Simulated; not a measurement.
Consider the redistribution: `CC(C)[O][In]([Cl])[Cl]` + `C[S][Sn][Cl]` → `C[S][In]([Cl])[Cl]` + `CC(C)[O][Sn][Cl]`.

Program: an electronic-structure code. Geometries: PBE0-D4/def2-TZVP. ΔE: electronic, gas phase. CCSD(T)/CBS is the MP2 limit (def2-TZVPP, def2-QZVPP) plus CCSD(T) − MP2 in def2-TZVPP, frozen cores. Functionals use def2-TZVPP. def2 core potentials past Kr. For In, Sn outer-core shells are correlated without core-valence functions, which leaves a few kJ/mol of doubt a bond. One conformer a species, not always the lowest.

`CC(C)[O][In]([Cl])[Cl]`:

Cartesian coordinates in Å:
```
C 0.380 -0.035 1.510
C 0.754 -0.500 0.117
C 1.187 0.646 -0.776
O -0.289 -1.254 -0.476
In -2.055 -0.500 -0.871
Cl -2.711 1.678 -0.457
Cl -3.591 -1.914 -1.832
H 1.226 0.447 2.006
H 0.059 -0.880 2.121
H -0.434 0.699 1.466
H 1.588 -1.210 0.199
H 0.387 1.391 -0.863
H 2.064 1.154 -0.369
H 1.436 0.279 -1.774
```

`C[S][Sn][Cl]`:

Cartesian coordinates in Å:
```
C 0.149 -0.538 0.809
S 0.028 -1.212 -0.868
Sn -0.341 0.575 -2.445
Cl -0.362 2.426 -0.941
H 0.045 0.546 0.808
H -0.639 -0.983 1.416
H 1.120 -0.814 1.220
```

`C[S][In]([Cl])[Cl]`:

```xyz
8

C    -0.863    0.849    0.911
S    -0.867    0.687   -0.904
In    0.859   -0.874   -1.213
Cl    1.975   -1.692    0.648
Cl    1.550   -1.676   -3.260
H     0.089    1.229    1.277
H    -1.646    1.571    1.142
H    -1.097   -0.095    1.398
```

`CC(C)[O][Sn][Cl]`:

Z-matrix (Å, degrees):
```
C
C 1 1.517
H 1 1.093 2 110.7
H 1 1.092 2 110.3 3 120.5
H 1 1.093 2 110.5 3 -119.9
C 2 1.517 1 112.4 3 58.9
O 2 1.415 1 111.0 3 -66.2
H 2 1.098 1 108.3 3 178.5
H 6 1.092 2 110.3 1 -179.4
H 6 1.093 2 110.6 1 -58.9
H 6 1.093 2 110.5 1 61.0
Sn 7 1.954 2 138.8 1 63.0
Cl 12 2.400 7 102.4 2 -0.1
```

(1) Is it downhill or uphill in electronic energy at CCSD(T)/CBS, and by how much? (An estimate is asked.)

(2) What do these levels give: PBE-D4, r2SCAN-D4, PBE0-D4, ωB97X-V, ωB97M-V, PBE, r2SCAN, MP2/def2-TZVPP, CCSD/def2-TZVPP, CCSD(T)/def2-TZVPP, HF/CBS(def2), MP2/CBS(def2)? (An estimate is asked.)

Largest T1 diagnostic among the species: 0.015.

Answers

(1) Computed: Downhill: ΔE = -33.6 kJ/mol.

(2) The program gave: PBE-D4 -30.5, r2SCAN-D4 -31.7, PBE0-D4 -33.6, ωB97X-V -38.7, ωB97M-V -38.2, PBE -30.1, r2SCAN -31.5, MP2/def2-TZVPP -36.4, CCSD/def2-TZVPP -36.8, CCSD(T)/def2-TZVPP -34.2, HF/CBS(def2) -43.3, MP2/CBS(def2) -35.8 kJ/mol.

In def2-TZVPP, CCSD(T) changes the Hartree–Fock value by +9.0 kJ/mol (the triples alone add +2.6 kJ/mol) and MP2 changes it by +6.8 kJ/mol.

Wall-clock times of runs on species here (7 to 14 atoms): PBE-D4/def2-TZVPP single point (4 runs), 1.9 to 5 s each on 2 to 4 threads, plus one NVIDIA H100 GPU for 2 of the runs; r2SCAN-D4/def2-TZVPP single point (4 runs), 3.4 to 8.1 s each on 2 to 4 threads, plus one NVIDIA H100 GPU for 2 of the runs; wB97X-V/def2-TZVPP single point (4 runs), 3 to 16 s each on 2 to 4 threads, plus one NVIDIA H100 GPU for 2 of the runs; CCSD(T)/def2-TZVPP single point (4 runs), 6 s to 3.8 min each on 2 to 4 threads, plus one NVIDIA H100 GPU for 3 of the runs; B97M-V/def2-TZVPP single point (2 runs), 12 to 15 s each on 2 to 4 threads; PBE0-D4/def2-TZVP vibrational analysis, 2.8 min on 4 threads. They ran on AMD EPYC 7R13 or Arm Neoverse V2 (where recorded). Some hosts and some GPUs were shared, and the program was a development build.
